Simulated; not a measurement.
Geometry optimisation, RHF/6-31G*.

Input:

```yaml
crystal:
  periodic: [false, false, false]
  atoms:
    - { symbol: C, position_ang: [0.06674, 1.45314, 0.6468] }
    - { symbol: "N", position_ang: [-0.70457, 0.4306, 0.58501] }
    - { symbol: C, position_ang: [-0.82714, -0.43577, -0.51256] }
    - { symbol: Al, position_ang: [1.06136, -1.37816, -0.55451] }
    - { symbol: H, position_ang: [0.57371, 1.80256, -0.24426] }
    - { symbol: H, position_ang: [0.16385, 2.01942, 1.56027] }
    - { symbol: H, position_ang: [-1.19208, 0.14386, 1.43586] }
    - { symbol: H, position_ang: [-1.73272, -1.0429, -0.44926] }
    - { symbol: H, position_ang: [-0.84781, 0.12636, -1.45704] }
    - { symbol: H, position_ang: [1.42909, -2.73488, -1.16067] }
    - { symbol: H, position_ang: [2.00958, -0.38421, 0.15035] }
total_charge: 1
basis:
  gaussian: { orbitals: "6-31G*" }
hamiltonian:
  xc: hf
relax:
  f_tol: 0.015
  max_steps: 40
```

Run as:

```bash
$ dft run input.yaml --threads 1 --pin off --max-ram 2048MiB --backend cpu --events-out ev --progress --plain --runs-dir out
```

Task: Where does it end, and by what steps?

Result: The run converged. The force dipped under the threshold on the way, but the program's further checks kept it going. Limits of this set-up: the dipole of an ion depends on the origin. After 26 steps the energy has fallen by 0.425 eV; H11 moved furthest, 1.41 Å.

```json
{"step": "0", "energy less start (eV)": "0.0000", "largest force component (eV/Å)": "2.356", "accepted": "yes"}
{"step": "1", "energy less start (eV)": "-0.1909", "largest force component (eV/Å)": "1.320", "accepted": "yes"}
{"step": "2", "energy less start (eV)": "-0.3236", "largest force component (eV/Å)": "0.663", "accepted": "yes"}
{"step": "3", "energy less start (eV)": "-0.3255", "largest force component (eV/Å)": "1.622", "accepted": "yes"}
{"step": "4", "energy less start (eV)": "-0.3692", "largest force component (eV/Å)": "0.175", "accepted": "yes"}
{"step": "5", "energy less start (eV)": "-0.3732", "largest force component (eV/Å)": "0.102", "accepted": "yes"}
{"step": "6", "energy less start (eV)": "-0.3778", "largest force component (eV/Å)": "0.060", "accepted": "yes"}
{"step": "7", "energy less start (eV)": "-0.3776", "largest force component (eV/Å)": "0.152", "accepted": "no"}
{"step": "8", "energy less start (eV)": "-0.3819", "largest force component (eV/Å)": "0.113", "accepted": "yes"}
{"step": "9", "energy less start (eV)": "-0.3846", "largest force component (eV/Å)": "0.117", "accepted": "yes"}
{"step": "10", "energy less start (eV)": "-0.3915", "largest force component (eV/Å)": "0.198", "accepted": "yes"}
{"step": "11", "energy less start (eV)": "-0.3948", "largest force component (eV/Å)": "0.313", "accepted": "yes"}
{"step": "12", "energy less start (eV)": "-0.3970", "largest force component (eV/Å)": "0.364", "accepted": "yes"}
{"step": "13", "energy less start (eV)": "-0.3986", "largest force component (eV/Å)": "0.417", "accepted": "yes"}
{"step": "14", "energy less start (eV)": "-0.3870", "largest force component (eV/Å)": "1.135", "accepted": "no"}
{"step": "15", "energy less start (eV)": "-0.4120", "largest force component (eV/Å)": "0.139", "accepted": "yes"}
{"step": "16", "energy less start (eV)": "-0.4159", "largest force component (eV/Å)": "0.066", "accepted": "yes"}
{"step": "17", "energy less start (eV)": "-0.4198", "largest force component (eV/Å)": "0.162", "accepted": "yes"}
{"step": "18", "energy less start (eV)": "-0.4214", "largest force component (eV/Å)": "0.122", "accepted": "yes"}
{"step": "19", "energy less start (eV)": "-0.4232", "largest force component (eV/Å)": "0.120", "accepted": "yes"}
{"step": "20", "energy less start (eV)": "-0.4245", "largest force component (eV/Å)": "0.083", "accepted": "yes"}
{"step": "21", "energy less start (eV)": "-0.4248", "largest force component (eV/Å)": "0.059", "accepted": "yes"}
{"step": "22", "energy less start (eV)": "-0.4241", "largest force component (eV/Å)": "0.274", "accepted": "no"}
{"step": "23", "energy less start (eV)": "-0.4253", "largest force component (eV/Å)": "0.020", "accepted": "yes"}
{"step": "24", "energy less start (eV)": "-0.4253", "largest force component (eV/Å)": "0.021", "accepted": "no"}
{"step": "25", "energy less start (eV)": "-0.4254", "largest force component (eV/Å)": "0.008", "accepted": "yes"}
{"step": "26", "energy less start (eV)": "-0.4255", "largest force component (eV/Å)": "0.013", "accepted": "yes"}
```

```xyz
11
Properties=species:S:1:pos:R:3
C -0.393 1.816 0.560
N -0.402 0.559 0.649
C -0.459 -0.419 -0.457
Al 1.109 -1.722 -0.546
H -0.455 2.286 -0.404
H -0.320 2.416 1.448
H -0.342 0.169 1.574
H -1.384 -0.974 -0.326
H -0.563 0.142 -1.378
H 1.171 -2.596 -1.841
H 2.038 -1.676 0.721
```

Time of the run: 2.9 min on 1 thread of Intel(R) Xeon(R) Processor @ 2.50GHz (Skylake/Cascade Lake), on a shared host, peak memory 0.14 GiB.
